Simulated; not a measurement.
Values are calculated unless marked as measured or tabulated.
Task: Neutral bohrium, [Rn] 5f14 6d5 7s2. Code: a radial shooting solver on a logarithmic mesh with Libxc functionals. Model: non-relativistic Kohn-Sham, exchange-only PBE, spin-polarised, spherical densities, point nucleus. Every spin shell is full or empty, so the densities are truly spherical. Functionals are evaluated on that one density, not self-consistently. Rank these exchange functionals by their error against the exact value of the orbitals, and give that value: LDA, B88, RPBE, PW91, PW86, WC, AM05, EV93, APBE, revTPSS, r2SCAN, MS2, TASK, MVS.

Result: Exact: -552.998 hartree. From best to worst, with 100 (|E| - |E exact|)/|E exact| (equal figures are ties): MVS +0.02, PW91 +0.03, B88 +0.05, APBE +0.18, RPBE -0.24, r2SCAN -0.25, PW86 -0.48, WC -0.55, EV93 -0.58, MS2 -0.69, revTPSS -0.88, TASK -1.62, AM05 -3.18, LDA -3.33.

The run behind this took 0.52 s of wall time on one thread (processor not recorded).
